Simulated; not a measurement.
Calculated with an electronic-structure code (gas phase, PBE0-D4/def2-TZVP geometries, no zero-point term in ΔE). CBS: MP2 limit from def2 TZ/QZ plus the TZ coupled-cluster correction, frozen cores. DFT in def2-TZVPP. For Ga, Mg outer-core shells are correlated without core-valence functions, which leaves a few kJ/mol of doubt a bond. Scalar relativity is left out up to krypton. One conformer a species, not always the lowest.

`C[O][Ga]([NH2])[F]` + `[CH3][Mg][F]` → `[NH2][Ga]([F])[F]` + `C[O][Mg][CH3]`  (redistribution)

```
         level  ΔE (kJ/mol)
        PBE-D4         37.3
MP2/def2-TZVPP         35.2
 HF/def2-QZVPP         25.0
  HF/CBS(def2)         25.1
```

(1) What does CCSD(T)/CBS give? (Best estimate.)

Largest T1 diagnostic among the species: 0.014.

Answers

(1) The program gave: +35.2 kJ/mol. The listed levels differ from it by 2.1, 0.0, -10.2, -10.1 kJ/mol.

The D4 term adds +3.9 kJ/mol with B3LYP and +2.1 kJ/mol with PBE0; it sums over pairs of atoms, weighted by their polarisabilities, and B3LYP, whose exchange is more repulsive, gets the larger term. In def2-TZVPP, CCSD(T) changes the Hartree–Fock value by +9.8 kJ/mol (the triples alone add +1.5 kJ/mol) and MP2 changes it by +10.6 kJ/mol.

CCSD(T)/CBS has its own doubt, a few kJ/mol and more with outer-core shells, so smaller differences from it don't rank the levels.

B3LYP here is the variant with VWN-RPA as its local correlation; programs differ in this.

Wall times of runs on species here (6 to 10 atoms): PBE-D4/def2-TZVPP single point (4 runs), 0.8 to 3.5 s each; PBE0-D4/def2-TZVP vibrational analysis (3 runs), 12 s to 2.4 min each. They ran on 2 to 4 threads of AMD EPYC 7R13 or Arm Neoverse V1 (where recorded). Some hosts were shared with other jobs. The program was a development build.
